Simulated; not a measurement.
`FC[BH][AlH2]` + `CCF` → `CC(F)[BH][AlH2]` + fluoromethane  (formal exchange of groups at a B–C bond)

Isolated molecules relaxed with PBE0-D4/def2-TZVP; ΔE leaves out vibrations. CBS: MP2 limit from def2 TZ/QZ plus the TZ coupled-cluster correction, frozen cores. This one scheme is used for every species. DFT in def2-TZVPP. B3LYP here is the variant with VWN-RPA as its local correlation; programs differ in this. HSE06 is defined as in plane-wave codes. One conformer a species, not always the lowest. Close contacts that the SMILES don't draw, and that count in the energies: Al···F 2.14 Å in `FC[BH][AlH2]`; Al···F 2.07 Å in `CC(F)[BH][AlH2]`.

| level | ΔE (kJ/mol) | difference from CCSD(T)/CBS |
| --- | --- | --- |
| LDA (SPW92) | 3.5 | 4.3 |
| PBE-D4 | 1.5 | 2.3 |
| revPBE-D4 | -0.6 | 0.2 |
| BLYP-D4 | -0.5 | 0.3 |
| r2SCAN-D4 | 0.4 | 1.2 |
| B97M-V | 1.7 | 2.5 |
| PBE0-D4 | 1.6 | 2.4 |
| B3LYP-D4 | 0.2 | 1.0 |
| r2SCANh-D4 | 0.7 | 1.5 |
| r2SCAN0-D4 | 1.1 | 1.9 |
| HSE06-D4 | 1.8 | 2.6 |
| BHLYP-D4 | 0.5 | 1.3 |
| CAM-B3LYP-D4 | 1.7 | 2.5 |
| ωB97M-V | 1.6 | 2.4 |
| B2PLYP | 2.3 | 3.1 |
| PBE-QIDH | 1.7 | 2.5 |
| revPBE | 5.0 | 5.8 |
| BLYP | 4.9 | 5.7 |
| r2SCAN | 1.3 | 2.1 |
| PBE0 | 4.2 | 5.0 |
| B3LYP | 4.6 | 5.4 |
| r2SCANh | 1.6 | 2.4 |
| HSE06 | 4.2 | 5.0 |
| BHLYP | 4.2 | 5.0 |
| CAM-B3LYP | 4.4 | 5.2 |
| LC-ωPBE | 4.2 | 5.0 |
| RPA@PBE/def2-TZVPP | -1.2 | -0.4 |
| HF/def2-SVP | 4.4 | 5.2 |
| MP2/def2-SVP | -0.4 | 0.4 |
| CCSD/def2-SVP | 0.9 | 1.7 |
| CCSD(T)/def2-SVP | -0.4 | 0.4 |
| HF/def2-TZVPP | 4.1 | 4.9 |
| MP2/def2-TZVPP | -0.8 | 0.0 |
| SCS-MP2/def2-TZVPP | 0.0 | 0.8 |
| CCSD/def2-TZVPP | 0.9 | 1.7 |
| CCSD(T)/def2-TZVPP | -0.3 | 0.5 |
| HF/def2-QZVPP | 3.7 | 4.5 |
| SCS-MP2/def2-QZVPP | -0.4 | 0.4 |
| MP2/CBS(def2) | -1.3 | -0.5 |
| CCSD/CBS(def2) | 0.4 | 1.2 |
| CCSD(T)/CBS | -0.8 | 0 |

**Question.** What do rigid-rotor, harmonic-oscillator terms from PBE0-D4/def2-TZVP frequencies (298.15 K, 1 bar) make of the CCSD(T)/CBS value? (Best estimate.)

**Answer.** Computed: ΔZPE = -1.2 kJ/mol, ΔH = -0.8 kJ/mol, ΔS = -10 J/(mol·K), ΔG = +2.1 kJ/mol.

Largest T1 diagnostic among the species: 0.013.

In def2-TZVPP, CCSD(T) changes the Hartree–Fock value by −4.4 kJ/mol (the triples alone add −1.2 kJ/mol) and MP2 changes it by −4.8 kJ/mol. Leaving LDA and LC-ωPBE aside and taking each functional with its dispersion term where it has one, the values spread over 2.9 kJ/mol, from revPBE-D4 to B2PLYP. The D4 term adds −4.4 kJ/mol with B3LYP and −2.5 kJ/mol with PBE0; it sums over pairs of atoms, weighted by their polarisabilities, and B3LYP, whose exchange is more repulsive, gets the larger term.

CCSD(T)/CBS has its own doubt, a few kJ/mol and more with outer-core shells, so smaller differences from it don't rank the levels.

Wall-clock times of runs on species here (5 to 12 atoms): HSE06-D4/def2-TZVPP single point (2 runs), 0.65 to 1.7 s each on 2 threads; BHLYP-D4/def2-TZVPP single point (4 runs), 0.6 to 3.8 s each on 2 to 4 threads; LC-wPBE/def2-TZVPP single point (2 runs), 2.4 to 3.3 s each on 2 to 4 threads; r2SCAN0-D4/def2-TZVPP single point (4 runs), 1.2 to 5.5 s each on 2 to 4 threads; CCSD(T)/def2-QZVPP single point, 16 s on 2 threads; PBE0-D4/def2-TZVP vibrational analysis (4 runs), 7.5 s to 3.3 min each on 2 to 4 threads. They ran on AMD EPYC 7B13 or AMD EPYC 7R13 (where recorded). Some hosts were shared, and the program was a development build.
